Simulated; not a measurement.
`CCB(Cl)Br` + `O[SiH3]` → `[SiH3]OB(Cl)Br` + `CC` at 600 K and 1 bar (ligand exchange at a B–C bond).

Gas-phase electronic energies from the program, PBE0-D4/def2-TZVP geometries. CCSD(T)/CBS is the MP2 limit (def2-TZVPP, def2-QZVPP) plus CCSD(T) − MP2 in def2-TZVPP, frozen cores. This one scheme is used for every species. For Br outer-core shells are correlated without core-valence functions, which leaves a few kJ/mol of doubt a bond. Scalar relativity is left out up to krypton. One conformer a species, not always the lowest.

| species | CCSD(T)/CBS energy (Eh) | H − E (kJ/mol) | S (J/(mol·K)) |
| --- | --- | --- | --- |
| `CCB(Cl)Br` | -3137.09686 | 244.4 | 440.8 |
| `O[SiH3]` | -366.69042 | 135.7 | 307.9 |
| `[SiH3]OB(Cl)Br` | -3424.11513 | 153.0 | 450.3 |
| `CC` | -79.71954 | 228.8 | 274.9 |

H − E and S are ideal-gas, rigid-rotor, harmonic terms from PBE0-D4/def2-TZVP, for one conformer and one mirror image of each species. 1 Eh = 2625.50 kJ/mol, R = 8.31446 J/(mol·K).

**Question.** By hand: ΔE, ΔH, ΔS and ΔG.

**Answer.** ΔE = (-3424.11513) + (-79.71954) − (-3137.09686) − (-366.69042) = -0.04739 Eh = -124.4 kJ/mol. Δ(H − E) = 153.0 + 228.8 − 244.4 − 135.7 = 1.7, so ΔH = -122.7 kJ/mol. ΔS = 450.3 + 274.9 − 440.8 − 307.9 = -23.5 J/(mol·K). ΔG = -122.7 − 600 × (-23.5)/1000 = -108.6 kJ/mol.

**Question.** By hand: the equilibrium constant, and the temperature at which ΔG would vanish if ΔH and ΔS stayed fixed.

**Answer.** log₁₀ K = −ΔG/(RT ln 10) = 9.5. ΔG = 0 at ΔH/ΔS = 5221 K, far beyond where these terms or the molecules hold.

ΔH outweighs TΔS. A doubt of 5 kJ/mol in ΔE shifts log₁₀ K by 0.4 here. Other conformers and mirror images would add mixing entropy, several J/(mol·K) or more a flexible species. Modes under 60 cm⁻¹, often nearly free rotors, make the harmonic entropy too high. These are equilibria of isolated gas molecules and say nothing of rates. Largest T1 diagnostic: 0.011 (customary marks: 0.02 for closed shells, 0.045 for open ones).

Wall-clock times of runs on species here (6 to 10 atoms): PBE0-D4/def2-TZVPP single point (4 runs), 0.65 to 4 s each on 2 to 4 threads; PBE0-D4/def2-TZVP relaxation (4 runs), 2.7 to 41 s each on 2 to 4 threads; MP2/def2-QZVPP single point (3 runs), 4.3 to 24 s each on 2 to 4 threads; PBE0-D4/def2-TZVP vibrational analysis (4 runs), 20 s to 2.9 min each on 2 to 4 threads; CCSD(T)/def2-TZVPP single point (4 runs), 5.5 s to 3.6 min each on 2 to 4 threads; CCSD(T)/def2-QZVPP single point, 4.8 min on 2 threads. The processor was Arm Neoverse V1 (where recorded). Some hosts were shared, so the times are rough. The program was a development build.
